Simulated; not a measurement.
Results of a calculation; reference values are marked as such.
Correlation energies from several functionals, in hartree. Species: Bi [Hg] 6p3; Bi71+ [Ne] 3s2; H 1s1; Rg [Rn] 5f14 6d10 7s1; Ar3+ [Ne] 3s2 3p3. Level of theory: non-relativistic Kohn-Sham, exchange-only LDA, spin-polarised, spherical densities, point nucleus (a radial shooting solver on a logarithmic mesh with Libxc functionals). Every spin shell is full or empty, so the densities are truly spherical. Functionals are evaluated on that one density, not self-consistently.

functional       Bi     Bi71+           H       Rg      Ar3+
PW92        -8.6243   -1.6805   -0.021565  -12.082   -1.2290
VWN5        -8.6596   -1.6849   -0.021526  -12.129   -1.2354
Wigner      -4.4144  -0.67051           0  -6.0189  -0.71116
Chachiyo    -8.5299   -1.6736   -0.021607  -11.963   -1.2047
PBEsol      -5.6936  -0.62204  -0.0075997  -8.1585  -0.66288
AM05        -8.1329   -1.5192   -0.018837  -11.465   -1.1147
OP (B88)    -4.3836  -0.61515           0  -6.1156  -0.59312
revTPSS     -5.1261  -0.52344           0  -7.3881  -0.58274
SCAN        -5.1217  -0.53801           0  -7.4009  -0.56399
r2SCAN      -5.1394  -0.54366           0  -7.3993  -0.56958

Timing: 5 timed runs behind this took 0.04 to 0.27 s of wall time each (median 0.09 s), on one thread (processor not recorded).
